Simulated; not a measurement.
`[NH2][ZnH]` + `O=CC(O)[SiH2]O` → `[NH2][Zn][OH]` + `O=CC[SiH2]O`  (redistribution)

Calculated with an electronic-structure code (gas phase, PBE0-D4/def2-TZVP geometries, no zero-point term in ΔE). CCSD(T)/CBS is the MP2 limit (def2-TZVPP, def2-QZVPP) plus CCSD(T) − MP2 in def2-TZVPP, frozen cores. Functionals use def2-TZVPP. Scalar relativity is left out up to krypton. One conformer a species, not always the lowest.

`[NH2][ZnH]`:

Cartesian coordinates in Å:
```
N -0.056 0.264 0.790
Zn 0.208 -0.143 -0.960
H 0.303 -0.346 1.509
H -0.947 0.630 1.094
H 0.492 -0.405 -2.433
```

`O=CC(O)[SiH2]O`:

Cartesian coordinates in Å:
```
O -2.355 -0.107 -0.908
C -1.347 0.559 -0.918
C -0.383 0.520 0.202
O -0.876 -0.239 1.282
Si 1.261 -0.343 -0.269
O 2.101 -0.540 1.124
H -1.092 1.212 -1.774
H -0.156 1.551 0.511
H -1.725 -0.596 0.971
H 0.896 -1.632 -0.911
H 2.095 0.485 -1.173
H 1.581 -0.871 1.862
```

`[NH2][Zn][OH]`:

Cartesian coordinates in Å:
```
N 0.816 0.502 -1.075
Zn -0.172 -0.339 0.185
O -1.083 -1.371 1.300
H 1.646 0.977 -0.746
H 0.316 1.140 -1.680
H -1.523 -0.909 2.015
```

`O=CC[SiH2]O`:

Cartesian coordinates in Å:
```
O 0.143 -1.810 1.006
C -0.446 -1.442 0.016
C 0.050 -0.370 -0.881
Si 0.021 1.256 0.099
O 0.912 1.027 1.453
H -1.436 -1.878 -0.230
H 1.106 -0.540 -1.111
H -0.528 -0.299 -1.804
H -1.393 1.605 0.403
H 0.631 2.340 -0.706
H 0.940 0.111 1.755
```

| level | ΔE (kJ/mol) |
| --- | --- |
| ωB97X-V | -121.3 |
| ωB97M-V | -120.0 |
| B2PLYP | -130.1 |
| PBE | -116.6 |
| r2SCAN | -122.8 |
| CCSD(T)/def2-TZVPP | -128.5 |
| MP2/def2-QZVPP | -144.5 |
| HF/CBS(def2) | -130.9 |

(1) What does CCSD(T)/CBS give? (Best estimate.)

Largest T1 diagnostic among the species: 0.017.

## Answers

(1) The calculation gave: -135.6 kJ/mol. The listed levels differ from it by 14.3, 15.6, 5.5, 19.0, 12.8, 7.1, -8.9, 4.7 kJ/mol.

Wall times of runs on species here (5 to 12 atoms): PBE0-D4/def2-TZVPP single point (4 runs), 1.3 to 2.4 s each on 2 to 4 threads; wB97X-V/def2-TZVPP single point (4 runs), 3.3 to 6.5 s each on 2 to 4 threads; PBE0-D4/def2-TZVP relaxation (4 runs), 9 to 33 s each on 2 to 4 threads; CCSD(T)/def2-TZVPP single point (2 runs), 95 s to 2.2 min each on 4 threads. They ran on AMD EPYC 9R45 or Arm Neoverse V2 (where recorded). Some hosts were shared with other jobs. The program was a development build.
